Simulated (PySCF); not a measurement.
## No⁹⁶⁺ (nobelium, charge +96): Hartree-Fock from Schrödinger to Dirac-Coulomb-Breit

Occupied: 1s1/2, 2s1/2, 2p1/2. Hartree-Fock calculated with PySCF 2.14 in an even-tempered Gaussian basis (18 s from 35 bohr⁻², ratio 2.3; 16 p from 41 bohr⁻², ratio 2.3), Gaussian nucleus throughout. NR is non-relativistic, sf-X2C the spin-free one-electron X2C Hamiltonian, X2C adds the bare one-electron spin-orbit term, X2C-SNSO screens it by Boettger's factors, DC is four-component Dirac-Coulomb, and the Gaunt and Breit terms are added at first order (total energies over the DC spinors, levels after relaxing the spinors in that mean field). QED terms are absent. Levels marked empty are virtual spinors of this ion.

| level (eV) | X2C | X2C-SNSO |
| --- | --- | --- |
| 1s1/2 | -163310.6 | -163319.5 |
| 2s1/2 | -41078.4 | -41081.0 |
| 2p1/2 | -40734.8 | -40585.3 |
| 2p3/2 (empty) | -33198.1 | -33228.9 |
| 3s1/2 (empty) | -16939.5 | -16940.0 |

Task: Where do the four-component calculations put these levels?

Result: 1s1/2: DC -163551.4, DC+Gaunt -162919.3, DC+Breit -162938.9; 2s1/2: DC -41121.6, DC+Gaunt -41047.2, DC+Breit -41054.1; 2p1/2: DC -40645.2, DC+Gaunt -40495.2, DC+Breit -40508.2; 2p3/2 (empty): DC -33238.8, DC+Gaunt -33181.0, DC+Breit -33194.4; 3s1/2 (empty): DC -16950.6, DC+Gaunt -16930.3, DC+Breit -16933.3 (eV).

| Hamiltonian | E (hartree) | E − E(DC) (hartree) | CPU seconds |
| --- | --- | --- | --- |
| X2C | -18478.2258 | 7.1144 | 0.24 |
| X2C-SNSO | -18467.1160 | 18.2241 | 0.23 |
| DC | -18485.3401 | 0.0000 | 12 |
| DC+Gaunt | -18453.1509 | 32.1892 | 22 |
| DC+Breit | -18454.6570 | 30.6832 | 63 |

Weight of the small component: 1s1/2 0.163, 2s1/2 0.0410, 2p1/2 0.0410, 2p3/2 0.0335, 3s1/2 0.0167.

Koopmans' value for the highest occupied level at DC+Breit: 40508.2 eV, against an ionisation energy of 40500 ± 400 eV (theoretical estimate listed by NIST; NIST Atomic Spectra Database, ionization energies); the former lacks relaxation, correlation, QED and recoil.

The whole ladder took 100 s of wall time on 1 thread of Intel(R) Xeon(R) 6975P-C (shared host), launched as `OMP_NUM_THREADS=1 python relrun2.py TASK.json OUT` (a driver that calls PySCF for each Hamiltonian).

Dirac-Coulomb iterations, started from the X2C spinors:

```
with_ssss True, with_gaunt False, with_breit False
light speed = 137.03599967994
init E= -18143.6192102006
cycle= 1 E= -18485.3345002137  delta_E= -342  |g|= 9.06  |ddm|= 0.189
cycle= 2 E= -18485.3401365101  delta_E= -0.00564  |g|= 0.0485  |ddm|= 0.00289
cycle= 3 E= -18485.3401369256  delta_E= -4.15e-07  |g|= 0.000432  |ddm|= 5.07e-05
cycle= 4 E= -18485.3401369257  delta_E= -7.28e-11  |g|= 4.54e-06  |ddm|= 4.47e-07
```
